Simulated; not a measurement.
Results of a calculation; reference values are marked as such.
All-electron atom: Rf IX in [Rn] 5f10 (the NIST ground configuration).

Code: a radial shooting solver on a logarithmic mesh with Libxc functionals. Model: Dirac Kohn-Sham, BLYP, spin-unpolarised, spherical densities, finite nucleus; open shells fill j = l - 1/2 first; Fermi nuclear charge, rms radius 5.95 fm (estimated from 0.836 A^(1/3) + 0.57 fm).

Energy parts (hartree):
part                        energy
total                  -38697.9580
kinetic                 51346.6219
electron-nucleus      -103129.2824
Hartree                 13686.8509
exchange-correlation     -602.1483

Orbitals (lengths in bohr, moments of r in powers of bohr; r(max) is where P^2 peaks):
\begin{tabular}{lrrrrrrr}
orbital & occ. & eigenvalue (hartree) & <r> & r(max) & <r^4> & <1/r> & small-component weight \\ \hline
1s1/2 & 2 & -5779.222 & 0.01125 & 0.006357 & 9.893e-08 & 155.8 & 1.71e-01 \\
2s1/2 & 2 & -1137.660 & 0.04625 & 0.03978 & 0.00001250 & 40.68 & 4.13e-02 \\
2p1/2 & 2 & -1104.273 & 0.03662 & 0.02712 & 6.792e-06 & 40.87 & 4.17e-02 \\
2p3/2 & 4 & -839.9470 & 0.04863 & 0.03777 & 0.00001646 & 26.31 & 3.32e-02 \\
3s1/2 & 2 & -301.5542 & 0.1214 & 0.1133 & 0.0004451 & 14.53 & 1.44e-02 \\
3p1/2 & 2 & -285.7047 & 0.1130 & 0.1039 & 0.0003663 & 14.49 & 1.44e-02 \\
3p3/2 & 4 & -222.8899 & 0.1344 & 0.1247 & 0.0006945 & 10.61 & 1.19e-02 \\
3d3/2 & 4 & -198.0091 & 0.1151 & 0.09487 & 0.0004254 & 10.51 & 1.18e-02 \\
3d5/2 & 6 & -186.3415 & 0.1211 & 0.1002 & 0.0005050 & 9.848 & 1.12e-02 \\
4s1/2 & 2 & -85.61753 & 0.2612 & 0.2510 & 0.008535 & 6.224 & 5.49e-03 \\
4p1/2 & 2 & -78.09637 & 0.2575 & 0.2457 & 0.008385 & 6.128 & 5.40e-03 \\
4p3/2 & 4 & -60.73673 & 0.2976 & 0.2845 & 0.01467 & 4.803 & 4.42e-03 \\
4d3/2 & 4 & -48.92382 & 0.2903 & 0.2707 & 0.01436 & 4.634 & 4.20e-03 \\
4d5/2 & 6 & -45.91972 & 0.3015 & 0.2812 & 0.01657 & 4.398 & 3.98e-03 \\
4f5/2 & 6 & -30.36413 & 0.2824 & 0.2328 & 0.01464 & 4.170 & 3.64e-03 \\
4f7/2 & 8 & -29.50983 & 0.2877 & 0.2372 & 0.01565 & 4.082 & 3.55e-03 \\
5s1/2 & 2 & -23.85330 & 0.5247 & 0.5060 & 0.1320 & 2.854 & 1.98e-03 \\
5p1/2 & 2 & -20.64659 & 0.5372 & 0.5139 & 0.1486 & 2.747 & 1.87e-03 \\
5p3/2 & 4 & -15.94597 & 0.6183 & 0.5891 & 0.2599 & 2.238 & 1.50e-03 \\
5d3/2 & 4 & -11.23615 & 0.6646 & 0.6169 & 0.3686 & 2.032 & 1.28e-03 \\
5d5/2 & 6 & -10.53633 & 0.6902 & 0.6393 & 0.4287 & 1.938 & 1.20e-03 \\
6s1/2 & 2 & -7.02492 & 1.083 & 1.021 & 2.351 & 1.270 & 5.68e-04 \\
6p1/2 & 2 & -5.92578 & 1.160 & 1.081 & 3.148 & 1.172 & 4.95e-04 \\
5f5/2 & 6 & -5.13818 & 0.8415 & 0.7165 & 1.131 & 1.543 & 7.99e-04 \\
5f7/2 & 4 & -5.00748 & 0.8587 & 0.7298 & 1.226 & 1.508 & 7.70e-04 \\
6p3/2 & 4 & -4.93426 & 1.341 & 1.252 & 5.570 & 0.9756 & 3.79e-04 \\
\end{tabular}

The highest occupied level is 6p3/2 at -134.27 eV. The density falls to 0.001 e/bohr^3 at r = 2.70 bohr.

Run time: the run behind this needed 0.24 s on one thread (processor not recorded).
